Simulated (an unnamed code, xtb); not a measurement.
## Two conformers of C4H10B+

Structure a is `C[B+]CCC`, a singlet and structure b is `C[B+]CCC`, a singlet. Both are isolated ions in the gas phase, relaxed with PBE0-D3(BJ)/def2-SVP.

a (Å):

```xyz
15

C    -0.5629   -0.0936    0.4989
C    -0.8803    2.7854   -0.0987
C     0.7687   -0.7408    0.0200
C     1.9960   -0.1353    0.6763
B    -0.7158    1.3466    0.2075
H    -0.6861   -0.2014    1.5989
H    -1.4509   -0.5913    0.0515
H    -1.8853    3.1327    0.2075
H    -0.7623    2.9596   -1.1852
H    -0.1203    3.3806    0.4420
H     0.6922   -1.8131    0.2524
H     0.8286   -0.6672   -1.0765
H     1.9570   -0.2200    1.7731
H     2.9043   -0.6544    0.3397
H     2.1239    0.9310    0.4209
```

b (Å):

```yaml
atoms:
  - { symbol: C, position_ang: [-1.8932, -1.7479, 1.0642] }
  - { symbol: C, position_ang: [-0.6673, -0.4079, -1.2677] }
  - { symbol: C, position_ang: [0.8800, -0.5576, -1.3852] }
  - { symbol: C, position_ang: [1.4063, 0.1655, -2.6124] }
  - { symbol: B, position_ang: [-1.2864, -1.0743, -0.1060] }
  - { symbol: H, position_ang: [-1.6904, -2.8351, 1.0260] }
  - { symbol: H, position_ang: [-1.4686, -1.3405, 2.0014] }
  - { symbol: H, position_ang: [-2.9887, -1.5926, 1.0753] }
  - { symbol: H, position_ang: [-0.9624, 0.6630, -1.2138] }
  - { symbol: H, position_ang: [-1.1775, -0.8069, -2.1717] }
  - { symbol: H, position_ang: [1.1341, -1.6278, -1.4322] }
  - { symbol: H, position_ang: [1.3493, -0.1571, -0.4734] }
  - { symbol: H, position_ang: [1.1876, 1.2433, -2.5719] }
  - { symbol: H, position_ang: [2.4973, 0.0470, -2.6750] }
  - { symbol: H, position_ang: [0.9711, -0.2394, -3.5384] }
```

Question: Estimate which is lower in electronic energy at CCSD(T)/def2-SVP + ΔMP2/def2-TZVPP, and by roughly how much.

Answer: Too close to call at this level: CCSD(T)/def2-SVP + ΔMP2/def2-TZVPP gives E(b) − E(a) = −0.43 kJ/mol.

The same difference at several levels:

```csv
level,geometry,E(b) − E(a) (kJ/mol),departure from the last row (kJ/mol),"job, with rough time for the two"
PBE0-D3(BJ)/def2-SVP,PBE0-D3(BJ)/def2-SVP,+0.21,+0.65,"optimisation, 51 s"
HF/def2-SVP,PBE0-D3(BJ)/def2-SVP,−1.29,−0.86,part of the CCSD(T) run
MP2/def2-SVP,PBE0-D3(BJ)/def2-SVP,−0.47,−0.03,part of the CCSD(T) run
CCSD(T)/def2-SVP,PBE0-D3(BJ)/def2-SVP,−0.41,+0.02,single point
CCSD(T)/def2-SVP + ΔMP2/def2-TZVPP,PBE0-D3(BJ)/def2-SVP,−0.43,,"single point, 19 s"
```

The largest departure from CCSD(T)/def2-SVP + ΔMP2/def2-TZVPP is that of HF/def2-SVP, 0.86 kJ/mol. Levels run at GFN2-xTB geometries aren't shown. The last row adds to CCSD(T) the change of the MP2 difference between the two basis sets, here −0.02 kJ/mol.

With harmonic frequencies from PBE0-D3(BJ)/def2-SVP (ideal gas, rigid rotor, one conformer each, 298.15 K, 1 atm): on the last row, ΔE + ΔZPE = −0.29 kJ/mol. A mode under 50 cm⁻¹ makes harmonic enthalpies and free energies unreliable, so none is given.

The correlated steps freeze 5 core orbitals. Codes used: unnamed code; the last row on 2 threads of Intel(R) Xeon(R) 6975P-C (Granite Rapids) on a shared host.
